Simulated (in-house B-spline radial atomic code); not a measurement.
The neptunium ion Np²⁺: [Xe] 4f14 5d10 5f4 6s2 (6p1/2)2 (6p3/2)3 6d1 7s1 (with a hole in an inner shell)

All numbers are computed (Dirac-Hartree-Fock, average of the jj configuration; Fermi nucleus of rms radius 5.74355 fm) with an all-electron radial atomic-structure program (B-spline basis), not measured.

Screening seen three ways: the hydrogenic charge with the same mean radius, Z_r = [3n² - l(l+1)]/(2<r>), the one with the same energy, Z_e = n√(-2ε), and Slater's rules. Values are occupation-weighted means over j. An effective charge above Z reflects the relativistic contraction of the inner shells.

| shell | electrons | ε (eV) | <r> (bohr) | Z_r | Z_e | Slater |
| --- | --- | --- | --- | --- | --- | --- |
| 1s | 2 | -119560 | 0.01344 | 111.61 | 93.74 | 92.70 |
| 2s | 2 | -22628 | 0.05559 | 107.93 | 81.56 | 88.85 |
| 2p | 6 | -19106 | 0.05189 | 96.35 | 74.95 | 88.85 |
| 3s | 2 | -5831.9 | 0.1447 | 93.31 | 62.11 | 81.75 |
| 3p | 6 | -4827.6 | 0.1483 | 84.29 | 56.51 | 81.75 |
| 3d | 10 | -3810.1 | 0.1366 | 76.87 | 50.20 | 71.85 |
| 4s | 2 | -1555.6 | 0.3143 | 76.36 | 42.77 | 65.25 |
| 4p | 6 | -1217.9 | 0.3362 | 68.41 | 37.84 | 65.25 |
| 4d | 10 | -834.04 | 0.351 | 59.83 | 31.32 | 53.85 |
| 4f | 14 | -449.3 | 0.3472 | 51.84 | 22.99 | 42.45 |
| 5s | 2 | -376.23 | 0.6578 | 57.01 | 26.29 | 35.35 |
| 5p | 6 | -267.15 | 0.7344 | 49.70 | 22.16 | 35.35 |
| 5d | 10 | -136.96 | 0.8646 | 39.90 | 15.86 | 21.85 |
| 6s | 2 | -76.336 | 1.449 | 37.28 | 14.21 | 12.20 |
| 6p | 5 | -47.998 | 1.726 | 30.71 | 11.27 | 12.20 |
| 5f | 4 | -27.321 | 1.318 | 23.90 | 7.09 | 13.95 |
| 6d | 1 | -19.639 | 2.619 | 19.47 | 7.21 | 4.00 |
| 7s | 1 | -18.552 | 3.501 | 20.99 | 8.17 | 4.20 |

The least bound orbital is 7s1/2 at -18.55 eV, and it is also the most diffuse (<r> = 3.501 bohr).

For the 1s electron the small component carries 13.1 % of the norm, the zero-frequency Breit interaction raises the level by 530.7 eV, self-energy by 365.8 eV, and vacuum polarisation lowers it by 92.7 eV.

Timing: the run behind this took 2.3 s on one thread (processor not recorded).
